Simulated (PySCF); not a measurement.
## SiGeH4O2

SiGeH4O2 is a small molecule, neutral, singlet. The structure was relaxed in the gas phase by PBE0-D3(BJ)/def2-SVP. No frequency run checks that it is a minimum.

SMILES: [O]1[SiH2][O][GeH2]1

Coordinates in Å:
```
O1     -0.530   -0.158    1.109
Si2    -0.897   -0.732   -0.441
O3      0.455    0.022   -1.125
Ge4     0.952    0.684    0.489
H5     -0.852   -2.217   -0.541
H6     -2.190   -0.217   -0.970
H7      2.260    0.082    1.019
H8      0.870    2.214    0.575
```

Shieldings: GIAO PBE0/pcSseg-2. Shifts are against computed references at the same level: H TMS (σ 31.24 ppm), Si TMS (σ 341.3 ppm). Core levels by delta-SCF with SCAN, pcX-2 on the ionised atom and pcseg-1 elsewhere, spin-free X2C (2p3/2 is the spin-free 2p value less a third of a first-order spin-orbit splitting); from the vacuum level, for chosen atoms.

Question: Give the shieldings and core levels atom by atom.

Answer: 
| atoms | bonded to | σ (ppm) | δ (ppm) | core level (eV) |
| --- | --- | --- | --- | --- |
| O1 O3 | 1 Ge + 1 Si | 215.0 | - | 1s 537.44 |
| Si2 | 2 O + 2 H | 330.0 | 11.3 | 2p3/2 108.02 |
| Ge4 | 2 O + 2 H | 1269.8 | - | - |
| H5 H6 | 1 Si | 25.47 | 5.77 | - |
| H7 H8 | 1 Ge | 24.94 | 6.30 | - |

Values are those of this one static structure; atoms that internal rotation interchanges would show their mean in an NMR spectrum.

Question: By CAM-B3LYP/def2-SVPD (TDDFT singlets, Tamm-Dancoff triplets, ionisation by delta-SCF), where does absorption start, and what does vertical ionisation take?

Answer: The first singlet with intensity lies at 6.84 eV (f 0.005); what lies below it is dark. The lowest singlet lies at 6.28 eV (f 0.000), the strongest of the first 6 at 7.91 eV (f 0.096), the lowest triplet at 5.98 eV; vertical ionisation takes 10.74 eV.

Shieldings and excitations lack spin-orbit coupling, which matters at and next to atoms heavier than Zn.

Timing: 3 timed runs behind this (inputs of 8 atoms) took 13 s to 1.7 min of wall time each, on one thread of Arm Neoverse N1. For example: PBE0/pcSseg-2 NMR shielding, 48 s; TDDFT CAM-B3LYP/def2-SVPD, 1.7 min. The times give a sense of scale, and aren't a controlled comparison. The hosts were shared, so the times are rough.
